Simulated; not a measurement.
Reactions of `[SiH3][SiH2]OBCl`.

Program: an electronic-structure code. Geometries: PBE0-D4/def2-TZVP. ΔE: electronic, gas phase. CCSD(T)/CBS is the MP2 limit (def2-TZVPP, def2-QZVPP) plus CCSD(T) − MP2 in def2-TZVPP, frozen cores. This one scheme is used for every species, atoms too. DFT in def2-TZVPP. Open shells (•) are unrestricted, without spin–orbit coupling. Spin–orbit coupling would lower the free atoms: a little for B, Cl, O, Si. Elements past krypton have def2 core potentials. Bonds to Te are less sure, by a few kJ/mol each and by 10 to 20 or more in all where they break to atoms, as the def2 sets lack core-valence functions. Each species was taken in one conformer, which may not be the lowest.

| reaction | PBE-D4 (kcal/mol) | PBE0-D4 (kcal/mol) | MP2/CBS(def2) (kcal/mol) | CCSD(T)/CBS(def2) (kcal/mol) |
| --- | --- | --- | --- | --- |
| `[SiH3][SiH2]OBCl` + CH₄ → `CBO[SiH2][SiH3]` + HCl | 23.7 | 23.5 | 24.4 | 23.3 |
| `[SiH3][SiH2]OBCl` + `O[SiH2]S` → `O[SiH2]S[SiH2][SiH3]` + `OBCl` | 0.0 | 0.7 | 2.0 | 3.2 |
| `[SiH3][SiH2]OBCl` + H₂O → `O[SiH2][SiH3]` + `OBCl` | -1.4 | -0.8 | 0.5 | 0.4 |
| `[SiH3][SiH2]OBCl` + `OB(O)O` → `OB(O)O[SiH3]` + `[SiH3]OBCl` | -16.4 | -18.2 | -25.1 | -23.1 |
| `[SiH3][SiH2]OBCl` → B• + Cl• + 6 H• + O• + 2 Si• | 892.5 | 884.8 | 901.7 | 891.6 |
| `[SiH3][SiH2]OBCl` + H₂Te → `[SiH3][SiH2][TeH]` + `OBCl` | -0.6 | 0.1 | 0.4 | 2.2 |
| `[SiH3][SiH2]OBCl` → `B[SiH](Cl)O[SiH3]` | 16.3 | 14.1 | 8.9 | 10.2 |
| `[SiH3][SiH2]OBCl` + `O[SiH2]S` → `[SiH3][SiH2]O[SiH2]S` + `OBCl` | -5.3 | -5.5 | -5.2 | -5.2 |
| `[SiH3][SiH2]OBCl` → `BO[SiH]([SiH3])Cl` | 0.4 | -0.3 | -2.3 | -1.6 |
| `[SiH3][SiH2]OBCl` + H₂ → `[SiH3]OBCl` + SiH₄ | -2.8 | -4.4 | -7.0 | -6.7 |

Largest T1 diagnostic: 0.014, for B•.

Wall-clock times of runs on species here (2 to 14 atoms): PBE-D4/def2-TZVPP single point (19 runs), 0.1 to 4.2 s each; PBE0-D4/def2-TZVP vibrational analysis (14 runs), 0.15 s to 4.1 min each. They ran on 2 to 4 threads of various AMD EPYC, Arm Neoverse and Intel Xeon processors (where recorded). Some hosts were shared with other jobs. The program was a development build.
